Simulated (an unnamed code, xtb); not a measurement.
# AlGeH7Si: which of two structures lies lower

We compare I, `[AlH2][SiH2][GeH3]`, a singlet, with II, a singlet given by its coordinates. Both are isolated molecules in the gas phase, relaxed with PBE0-D3(BJ)/def2-SVP; the shapes shown needn't be the lowest conformers.

I (Å):

```yaml
atoms:
  - { symbol: Al, position_ang: [-1.5374, -0.5092, 0.8030] }
  - { symbol: Ge, position_ang: [2.0526, 0.2184, -0.7203] }
  - { symbol: Si, position_ang: [-0.3004, 0.3052, -1.1449] }
  - { symbol: H, position_ang: [-1.9559, 0.4970, 1.9637] }
  - { symbol: H, position_ang: [-1.8732, -2.0586, 0.9492] }
  - { symbol: H, position_ang: [-0.5538, -0.5218, -2.3701] }
  - { symbol: H, position_ang: [-0.6315, 1.7299, -1.4764] }
  - { symbol: H, position_ang: [2.4908, -1.2302, -0.4257] }
  - { symbol: H, position_ang: [2.4078, 1.0783, 0.5094] }
  - { symbol: H, position_ang: [2.8601, 0.7358, -1.9256] }
```

II (Å):

```
atom    x (Å)    y (Å)    z (Å)
  Al  -2.4433  -0.2188   0.0131
  Ge  -0.5461   0.7236  -1.6087
  Si   0.0526   2.4253   0.0756
   H  -2.6877   0.4355   1.4336
   H  -2.2171   0.9683  -1.2915
   H  -3.2451  -1.4438  -0.5919
   H  -0.7251  -0.4603  -0.3762
   H   1.4992   2.2286   0.4127
   H  -0.7288   2.4462   1.3520
   H  -0.0803   3.7663  -0.5792
```

Close contacts (Å): Al1–Ge2 2.67, Ge2–Si3 2.47, Al1–H4 1.58, Al1–H5 1.78, Al1–H6 1.58, Al1–H7 1.78, Ge2–H5 1.72, Ge2–H7 1.72, Si3–H8 1.50, Si3–H9 1.50, Si3–H10 1.50.

Quicker runs give these differences E(II) − E(I): GFN2-xTB −25.5 kcal/mol; HF/STO-3G +68.2 kcal/mol (at GFN2-xTB geometries); r2SCAN-D4/def2-SVP +7.9 kcal/mol (at GFN2-xTB geometries).

Question: Estimate which is lower in electronic energy at CCSD(T)/def2-TZVP, and by roughly how much.

Answer: The CCSD(T)/def2-TZVP calculation puts structure I lower, by 4.0 kcal/mol.

How the difference moves with the method:

```csv
level,geometry,E(II) − E(I) (kcal/mol),departure from the last row (kcal/mol),"job, with rough time for the two"
GFN2-xTB,GFN2-xTB,−25.5,−29.5,optimisation
HF/STO-3G,GFN2-xTB,+68.2,+64.2,"single point, 0.58 s"
r2SCAN-D4/def2-SVP,GFN2-xTB,+7.9,+3.9,"single point, 3.7 s"
PBE0-D3(BJ)/def2-SVP,PBE0-D3(BJ)/def2-SVP,+3.9,−0.1,"optimisation, 2.8 min"
HF/def2-TZVP,PBE0-D3(BJ)/def2-SVP,+8.9,+4.9,part of the CCSD(T) run
MP2/def2-TZVP,PBE0-D3(BJ)/def2-SVP,+4.1,+0.1,part of the CCSD(T) run
CCSD(T)/def2-TZVP,PBE0-D3(BJ)/def2-SVP,+4.0,,"single point, 71 s"
```

GFN2-xTB puts the two in the other order. The largest departure from CCSD(T)/def2-TZVP is that of HF/STO-3G, 64.2 kcal/mol.

With harmonic frequencies from PBE0-D3(BJ)/def2-SVP (ideal gas, rigid rotor, one conformer each, 298.15 K, 1 atm): on the last row, ΔE + ΔZPE = +4.5, ΔH = +4.1, ΔG = +5.5 kcal/mol.

The correlated steps freeze 19 core orbitals; the filled d shell of Ge is correlated, in a basis made for valence electrons. Codes used: unnamed code, xtb 6.7.1; the last row on 2 threads of Intel(R) Xeon(R) Platinum 8259CL CPU @ 2.50GHz (Skylake/Cascade Lake) on a shared host.
